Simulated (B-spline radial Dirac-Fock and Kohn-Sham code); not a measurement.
**No²⁺ 4f5/2: cross section and angular parameters**

System: No²⁺, 1s2 2s2 2p6 3s2 3p6 3d10 4s2 4p6 4d10 4f14 5s2 5p6 5d10 5f14 6s2 6p6; threshold 669.9 eV (orbital energy of the model). Calculated with a radial finite-basis atomic code, using Dirac-Hartree-Slater photoionisation with a Latter tail; cross sections with all multipoles, angular parameters from the dipole term and its interference with E2.

```
hν (eV)  σ (kb)      β       γ       δ
    931    1360  0.362  -0.038  -0.004
   1000    1200  0.377  -0.049  -0.004
   1810     309  0.864  -0.030   0.042
   2330     152  0.989   0.078   0.070
   2350     148  0.992   0.082   0.071
   2940       ?      ?       ?       ?
 5414.7    9.96  1.064   0.808   0.186
   6880    4.22  1.022   1.080   0.234
 8047.8    2.36  0.986   1.265   0.271
   8160    2.24  0.982   1.281   0.275
   9900    1.07  0.930   1.510   0.328
  12000   0.505  0.872   1.738   0.389
  14000   0.273  0.823   1.918   0.446
```

Problem. Give the values at 2940 eV.

Solution. σ = 75.5 kb, β = 1.056, γ = 0.228, δ = 0.097.
